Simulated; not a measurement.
Exchange energies: the exact (Fock) value of the Kohn-Sham orbitals and density-functional approximations, in hartree. Species: Se4+ [Ar] 3d10 4s2; F2+ [He] 2s2 2p3; As21+ [Ne] 3s2. Calculated with a radial shooting solver on a logarithmic mesh with Libxc functionals: non-relativistic Kohn-Sham, PBE, spin-polarised, spherical densities, point nucleus. Every spin shell is full or empty, so the densities are truly spherical. Functionals are evaluated on that one density, not self-consistently.

| functional | Se4+ | F2+ | As21+ |
|---|---|---|---|
| exact | -84.0822 | -9.18532 | -55.2008 |
| LDA | -79.355 | -8.2430 | -50.923 |
| B88 | -84.227 | -9.1692 | -55.188 |
| RPBE | -84.060 | -9.2004 | -55.180 |
| PW86 | -84.239 | -9.2300 | -55.410 |
| OPTX | -84.875 | -9.1788 | -55.281 |
| WC | -83.319 | -8.9702 | -54.335 |
| AM05 | -79.772 | -8.4074 | -51.461 |
| APBE | -84.548 | -9.2290 | -55.488 |
| TPSS | -84.097 | -9.2108 | -55.254 |

Timing: 3 timed runs behind this needed 0.1 to 0.19 s of wall time each, on one thread (processor not recorded).
